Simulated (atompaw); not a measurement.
## Cutoff test, astatine (At), PAW (atompaw)

astatine (At), PAW, made with atompaw 4.2.0.5 (PBE, scalar-relativistic). Core [Xe] 4f14 5d10, reference 6s2 6p5. Waves: 6s (bound): rc 2.70 bohr; 6s channel at 0.45 Ry: rc 2.70 bohr; 6p (bound): rc 2.70 bohr; 6p channel at 3.1 Ry: rc 2.35 bohr; 6d channel at 0.1 Ry: rc 2.70 bohr; 6d channel at 0.65 Ry: rc 2.70 bohr. Local part: troulliermartins scheme with l = 3 at 1 Ry, radius 2.55 bohr. Core correction: smooth core density matched at 1.45 bohr. Augmentation charge: besselshape compensation charge, radius 2.05 bohr; PAW radius 2.70 bohr; waves and projectors: custom rrkj gramschmidtortho.

The pseudo-atom Hamiltonian at the reference potential is diagonalised in spherical Bessel functions j_l(qr) that vanish at 20 bohr, with q² up to the cutoff. All-electron valence levels (Ry): 6s -1.4240, 6p -0.4900.

**Question.** How do the lowest levels (Ry) of each channel move with the cutoff, and are there ghosts?

**Answer.**

```csv
cutoff (Ry),s #1,p #1,d #1,d #2,f #1,f #2,Σ f·Δε (mRy)
8,-1.4239,-0.4885,0.0575,0.1281,0.1135,0.2363,7.9
10,-1.4240,-0.4898,0.0575,0.1281,0.1135,0.2363,1.5
12,-1.4240,-0.4900,0.0575,0.1281,0.1135,0.2362,0.4
15,-1.4240,-0.4900,0.0574,0.1281,0.1135,0.2361,0.2
18,-1.4240,-0.4900,0.0574,0.1281,0.1135,0.2361,0.2
400,-1.4240,-0.4900,0.0329,0.0575,0.1135,0.2360,0.0
```

Result: no extra level below or beside the all-electron valence levels (s, p, d, f tested); 10 mRy is reached at 8 Ry and 1 mRy at 12 Ry.

Timing: the atompaw run behind this took 16 s (wall time) on one thread (processor not recorded).
